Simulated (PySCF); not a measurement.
Identify the unknown among the candidates.

All candidates are C6H8NOP.

| technique | computed result |
| --- | --- |
| UV, strongest line | among the 6 lowest singlet transitions: S2 at 4.51 eV (275 nm, f = 0.321) [TDDFT PBE0/def2-SVPD] |
| Rotational structure | rotational constants A, B, C: 2.965, 0.896, 0.698 GHz [GFN2-xTB] |
| 1H NMR | chemical shifts (computed TMS as zero) by class: 7.43 (1 H), 7.26 (2 H), 6.50 (2 H), 3.94 (3 H) ppm [GIAO PBE0/pcSseg-1] |
| UV, first state | lowest singlet excitation: 3.99 eV (311 nm, f = 0.004) [TDDFT PBE0/def2-SVPD] |
| NMR, other nuclei | isotropic shieldings of nuclei other than C and H, by class: 76 (1 N), 208 (1 O), 179 (1 P) ppm [GIAO PBE0/pcSseg-1] |
| 13C NMR | chemical shifts (computed TMS as zero) by class: 184.0 (1 C), 128.8 (2 C), 116.7 (2 C), 62.0 (1 C) ppm [GIAO PBE0/pcSseg-1] |
| Polarisability | 112.2 au [PBE0/def2-SVPD] |
| Dipole | 3.26 D [PBE0/def2-SVPD] |
| Triplet | lowest triplet excitation (Tamm–Dancoff): 2.57 eV [TDA PBE0/def2-SVPD] |

Electronic properties: PySCF, gas phase, density fitting. Levels stand in brackets. One conformer (not necessarily the lowest) at the GFN2-xTB geometry, without solvent, vibrations or thermal averaging. NMR values are class means; diastereotopic atoms form classes of their own.

Question: Which candidate is it?
A. `CO/C=P\n1cccc1`
B. `C[P@@H](=O)c1ccccn1`
C. `CCn1cpcc1C=O`
D. `COc1cnc(C)pc1`
E. `C[P@@H](=O)c1ccncc1`

Answer: A. It is `CO/C=P\n1cccc1`. Numbering: `[CH3:1][O:2]/[CH:3]=[P:4]\[n:5]1[cH:6][cH:7][cH:8][cH:9]1`. 6 carbons fall into 4 classes; from least to most shielded: carbon bonded to O, P and H [C3] (184.0 ppm), aromatic CH next to a ring nitrogen [C6/C9] (128.8 ppm, 2 C), aromatic CH carbon [C7/C8] (116.7 ppm, 2 C), methoxy carbon [C1] (62.0 ppm). Hydrogen classes from least to most shielded: 1 H on a carbon bonded to O, P and H, C3 (7.43 ppm), 2 H on 2 like atoms (aromatic CH next to a ring nitrogen), C6/C9 (7.26 ppm, a mean of values up to 1.0 ppm apart in this geometry), 2 H on 2 aromatic CH carbons, C7/C8 (6.50 ppm), 3 H on a methoxy carbon, C1 (3.94 ppm). The other shieldings belong to: 76 ppm, pyrrole-type nitrogen [N5]; 208 ppm, ether oxygen [O2]; 179 ppm, phosphorus bonded to C and N [P4]. The optimised geometry has point group C1 and is an asymmetric top.

The others, at the same levels:
- `C[P@@H](=O)c1ccccn1` fails: it has 6 carbon classes against 4; its computed 13C shifts are 164.5 (1 C), 155.1 (1 C), 142.3 (1 C), 134.3 (1 C), 130.1 (1 C), 18.2 (1 C) ppm, 1H shifts are 8.97 (1 H), 8.40 (1 H), 8.16 (1 H), 7.78 (1 H), 7.50 (1 H), 1.67 (3 H) ppm and rotational constant A is 3.158 GHz (against 2.965 GHz).
- `C[P@@H](=O)c1ccncc1` fails: its computed 13C shifts are 155.8 (2 C), 149.5 (1 C), 128.3 (2 C), 21.3 (1 C) ppm, 1H shifts are 9.14 (2 H), 7.93 (1 H), 7.63 (2 H), 1.53 (3 H) ppm and rotational constant A is 3.208 GHz (against 2.965 GHz).
- `CCn1cpcc1C=O` fails: it has 6 carbon classes against 4; its computed 13C shifts are 185.2 (1 C), 167.7 (1 C), 160.1 (1 C), 143.1 (1 C), 49.2 (1 C), 20.6 (1 C) ppm, 1H shifts are 10.04 (1 H), 8.32 (1 H), 8.16 (1 H), 4.78 (2 H), 1.41 (3 H) ppm and rotational constant A is 2.307 GHz (against 2.965 GHz).
- `COc1cnc(C)pc1` fails: it has 6 carbon classes against 4; its computed 13C shifts are 191.5 (1 C), 163.9 (1 C), 157.1 (1 C), 133.1 (1 C), 55.6 (1 C), 32.7 (1 C) ppm, 1H shifts are 9.14 (1 H), 8.29 (1 H), 3.97 (3 H), 3.11 (3 H) ppm and rotational constant A is 3.250 GHz (against 2.965 GHz).

Each candidate is one conformer, not necessarily the lowest. The conformers computed, where there is a choice (atom-mapped SMILES and torsion angles):
- `[CH3:1][O:2]/[CH:3]=[P:4]\[n:5]1[cH:6][cH:7][cH:8][cH:9]1`: C1–O2–C3–P4 176°, C3–P4–N5–C6 19°
- `[CH3:1][P@@H:2](=[O:3])[c:4]1[cH:5][cH:6][cH:7][cH:8][n:9]1`: C1–P2–C4–C5 -128°
- `[CH3:1][P@@H:2](=[O:3])[c:4]1[cH:5][cH:6][n:7][cH:8][cH:9]1`: C1–P2–C4–C5 64°
- `[CH3:1][CH2:2][n:3]1[cH:4][p:5][cH:6][c:7]1[CH:8]=[O:9]`: C1–C2–N3–C4 93°, C6–C7–C8–O9 -179°
- `[CH3:1][O:2][c:3]1[cH:4][n:5][c:6]([CH3:7])[p:8][cH:9]1`: C1–O2–C3–C4 0°

Wall times with 17 atoms in the input: TDDFT PBE0/def2-SVPD, 79 s; PBE0/pcSseg-1 NMR shielding (5 runs), 26 to 93 s each. They ran on one thread of Arm Neoverse V2 or Intel Xeon at 2.7 GHz (where recorded). Each time covers all that its run computed. Some hosts were shared with other jobs, which can slow a run.
